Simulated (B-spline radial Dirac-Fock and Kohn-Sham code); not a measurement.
# Rf⁴⁺: L3-M45M45 lines in intermediate coupling

System: rutherfordium as Rf⁴⁺, configuration [Rn] 5f14 (predicted ground configuration).

These are calculated numbers from a radial B-spline solver; the model is relaxed Dirac-Fock hole states (ΔSCF) with Breit and QED corrections and a finite nucleus. The two-hole levels come from diagonalising the Coulomb interaction among the jj configurations; intensities are independent-particle Coulomb rates. Kinetic energies are from the vacuum level. No correlation.

```csv
kinetic energy (eV),J,leading jj holes (weight),leading LS term (weight)
12015.5,0,M4M4 (1.00),³P0 (0.56)
12050.7,2,M4M4 (1.00),³F2 (0.65)
12351.7,4,M4M5 (1.00),¹G4 (0.83)
12352.8,1,M4M5 (1.00),³P1 (1.00)
12359.5,2,M4M5 (1.00),³P2 (0.51)
12374.0,3,M4M5 (1.00),³F3 (1.00)
12641.5,0,M5M5 (1.00),¹S0 (0.56)
12671.9,2,M5M5 (1.00),¹D2 (0.48)
12684.4,4,M5M5 (1.00),³F4 (0.83)
```

The intensity is shared as follows: 12351.7 eV 47.2 %, 12684.4 eV 26.0 %, 12374.0 eV 8.1 %, 12671.9 eV 7.6 %, 12359.5 eV 6.1 %, 12050.7 eV 2.7 %, 12641.5 eV 1.4 %, 12015.5 eV 0.5 %, 12352.8 eV 0.4 %.

The strongest line, by its leading LS label ¹G4, lies at 12351.7 eV. The mean weight of the leading component is 1.00 in jj and 0.71 in LS coupling, so jj labels describe these levels better.
